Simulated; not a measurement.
Species: Pu50+. Configuration: [Kr] 4d8 (the NIST ground configuration). All-electron calculation, Dirac Kohn-Sham, relativistic LDA (MacDonald-Vosko exchange, VWN5 correlation), spin-unpolarised, spherical densities, finite nucleus; open shells fill j = l - 1/2 first; Fermi nuclear charge, rms radius 5.8948 fm. Program: a radial shooting solver on a logarithmic mesh with Libxc functionals.

Unscreened Slater integrals over Kohn-Sham orbitals (cm^-1). Large and small components are both included.

integral,value
"F0(4d5/2,4d5/2)",638610
"F2(4d5/2,4d5/2)",323750
"F4(4d5/2,4d5/2)",220520
"F0(4d5/2,4d3/2)",646550
"F2(4d5/2,4d3/2)",326730
"G2(4d5/2,4d3/2)",323710
"G4(4d5/2,4d3/2)",220620
"F0(4d5/2,4p3/2)",632030
"F2(4d5/2,4p3/2)",320960
"G1(4d5/2,4p3/2)",393360
"G3(4d5/2,4p3/2)",253360
"F0(4d5/2,4p1/2)",661510
"G3(4d5/2,4p1/2)",265490
"F0(4d3/2,4d3/2)",654950
"F2(4d3/2,4d3/2)",330540
"F0(4d3/2,4p3/2)",639570
"F2(4d3/2,4p3/2)",322930
"G1(4d3/2,4p3/2)",388430
"G3(4d3/2,4p3/2)",251240
"F0(4d3/2,4p1/2)",670650
"G1(4d3/2,4p1/2)",428790
"F0(4p3/2,4p3/2)",627820
"F2(4p3/2,4p3/2)",324110
"F0(4p3/2,4p1/2)",655680
"G2(4p3/2,4p1/2)",318030
"F0(4p1/2,4p1/2)",690030

Cost: the run behind this took 0.09 s of wall time on one thread (processor not recorded).
